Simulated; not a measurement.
Born–Oppenheimer molecular dynamics of CH$_{6}$AlF$_{3}$ (11 atoms, charge 0, multiplicity 1). It starts from a rough guess of a transition structure, not a stationary point.

All numbers below come from an electronic-structure code, UKS PBE0-D4/6-31G.

* ensemble: NVE (velocity Verlet)
* time step: 0.5 fs
* steps asked: 150
* starting velocities drawn for: 1000 K
* seed: 59015

First frame:

```xyz
11
Properties=species:S:1:pos:R:3
Al -0.528 0.208 0.176
H 0.333 -1.428 0.945
C -1.137 0.133 -1.692
F -1.216 0.706 1.582
H 1.859 0.506 1.322
F 1.345 1.142 0.445
H 1.091 -1.111 1.482
F 2.006 -0.489 1.971
H -2.148 0.525 -1.828
H -1.134 -0.895 -2.058
H -0.473 0.702 -2.346
```

**Question.** How far do the bonds stretch over the last three quarters of this one trajectory? (Pairs bonded in most of those frames.)

**Answer.** 
```
  bond  mean (Å)  spread (Å)  shortest  longest
Al1–C3     1.963       0.100      1.82     2.13
Al1–F4     1.755       0.108      1.57     1.90
Al1–F6     1.736       0.088      1.57     1.86
 H2–H7     0.767       0.076      0.65     0.88
 C3–H9     1.127       0.085      0.98     1.25
C3–H10     1.097       0.008      1.08     1.12
C3–H11     1.099       0.042      1.03     1.17
 H5–F8     0.967       0.038      0.90     1.03
```

Mean temperature of the second half: 1123 K. The conserved energy stayed within 1.1 meV per atom of its start (net change 0.97 meV per atom), so the integration is sound. A run of 0.075 ps of so small a system gives no equilibrium averages. The orbitals were unrestricted but ended closed-shell. Limits of this set-up: no polarisation functions.

Run time: 11 min on 1 thread of Arm Neoverse V1, on a shared host, peak memory 0.19 GiB.
